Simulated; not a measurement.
Al VIII, 6 electrons, occupied as [He] 2s2 2p1.75 3s0.25 (fractional occupations, a model configuration).

Calculated with a radial shooting solver on a logarithmic mesh with Libxc functionals: Dirac Kohn-Sham, PBE, spin-unpolarised, spherical densities, finite nucleus; open shells fill j = l - 1/2 first; Fermi nuclear charge, rms radius 3.061 fm.

Energy parts (hartree):
total: -213.14012
kinetic: 213.93334
electron-nucleus: -462.00009
Hartree: 47.44653
exchange-correlation: -12.51991

Orbitals (lengths in bohr, moments of r in powers of bohr):
orbital  occ.  eigenvalue (hartree)      <r^4>  small-component weight
1s1/2       2             -64.65930  0.0009577                2.12e-03
2s1/2       2             -10.90587     0.2135                3.80e-04
2p1/2    1.75              -9.76512     0.1680                3.63e-04
2p3/2       0              -9.74081     0.1696                3.62e-04
3s1/2    0.25              -3.95973      7.299                1.25e-04
3p1/2       0              -3.63270      7.580                1.18e-04
3p3/2       0              -3.62740      7.623                1.18e-04
4s1/2       0              -2.01488      86.37                6.31e-05

The highest occupied level is 3s1/2 at -107.75 eV. The configuration is held as typed, so some empty levels lie below it. The electron density at the nucleus is 1537 e/bohr^3. The density falls to 0.001 e/bohr^3 at r = 2.14 bohr.

Timing: the calculation behind this took 0.05 s of wall time on one thread (processor not recorded).
